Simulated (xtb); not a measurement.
Input for xtb:
```
$ xtb mol.xyz --gfn 1 --chrg -1 --alpb water --json

# file mol.xyz
10

C      0.04979000    -0.68414400     0.00000000
C      1.52274800    -0.28696800     0.00000000
C     -0.84283900     0.54112100     0.00000000
H     -0.17910800    -1.29391700     0.87920100
H     -0.17910800    -1.29391700    -0.87920100
Cl    -2.57564900     0.09794300     0.00000000
H      1.77204300     0.30590400    -0.88473000
H      1.77204300     0.30590400     0.88473000
H     -0.66995800     1.15403600     0.88646000
H     -0.66995800     1.15403600    -0.88646000
```

Q: What does this run give for the HOMO-LUMO gap, partial charges in atom order, total energy?

A: 
The HOMO-LUMO gap is 2.45 eV. The partial charges in atom order comes out as C1 0.03, C2 -0.61, C3 0.09, H4 -0.04, H5 -0.04, Cl6 -0.32, H7 -0.05, H8 -0.05, H9 0.00, H10 0.00. The total energy is -14.045160 Ha.
